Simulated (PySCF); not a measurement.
Geometry:
```json
{"atom": "C1", "x (Å)": "2.313", "y (Å)": "-1.152", "z (Å)": "0.024"}
{"atom": "O2", "x (Å)": "0.966", "y (Å)": "-1.054", "z (Å)": "-0.410"}
{"atom": "P3", "x (Å)": "0.002", "y (Å)": "0.026", "z (Å)": "0.272"}
{"atom": "O4", "x (Å)": "0.114", "y (Å)": "0.158", "z (Å)": "1.741"}
{"atom": "O5", "x (Å)": "-1.432", "y (Å)": "-0.400", "z (Å)": "-0.297"}
{"atom": "C6", "x (Å)": "-2.133", "y (Å)": "-1.471", "z (Å)": "0.312"}
{"atom": "O7", "x (Å)": "0.315", "y (Å)": "1.344", "z (Å)": "-0.578"}
{"atom": "C8", "x (Å)": "-0.204", "y (Å)": "2.591", "z (Å)": "-0.146"}
{"atom": "H9", "x (Å)": "2.928", "y (Å)": "-0.370", "z (Å)": "-0.449"}
{"atom": "H10", "x (Å)": "2.378", "y (Å)": "-1.056", "z (Å)": "1.119"}
{"atom": "H11", "x (Å)": "2.686", "y (Å)": "-2.138", "z (Å)": "-0.283"}
{"atom": "H12", "x (Å)": "-1.738", "y (Å)": "-2.438", "z (Å)": "-0.039"}
{"atom": "H13", "x (Å)": "-3.186", "y (Å)": "-1.382", "z (Å)": "0.016"}
{"atom": "H14", "x (Å)": "-2.052", "y (Å)": "-1.419", "z (Å)": "1.409"}
{"atom": "H15", "x (Å)": "-0.150", "y (Å)": "2.677", "z (Å)": "0.951"}
{"atom": "H16", "x (Å)": "0.407", "y (Å)": "3.378", "z (Å)": "-0.606"}
{"atom": "H17", "x (Å)": "-1.249", "y (Å)": "2.706", "z (Å)": "-0.471"}
```

Geometry: PBE0-D3(BJ)/def2-SVP; GIAO absolute shieldings from PySCF, gas phase, non-relativistic, averaged over equivalent atoms.

At BHandHLYP/pcSseg-1 (188 basis functions, 19 s wall time on 1 thread of an Arm Neoverse V2, shared host):
| atoms | σ (ppm) |
| --- | --- |
| C1/C6/C8 | 132.1 |
| O4 | 218.4 |
| O2/O5/O7 | 268.0 |
| P3 | 317.7 |
| H9/H10/H11/H12/H13/H14/H15/H16/H17 | 27.78 |

Problem. Estimate the result of repeating the calculation with WP04/pcSseg-1.

Solution. 
| atoms | σ at WP04/pcSseg-1 | change |
| --- | --- | --- |
| C1/C6/C8 | 116.8 | -15.3 |
| O4 | 200.0 | -18.4 |
| O2/O5/O7 | 243.4 | -24.6 |
| P3 | 299.9 | -17.8 |
| H9/H10/H11/H12/H13/H14/H15/H16/H17 | 27.98 | +0.20 |

The largest change is at O2/O5/O7 (oxygen bonded to C, P). Cost: 188 basis functions, 20 s wall time on 1 thread of an Arm Neoverse V2, shared host.
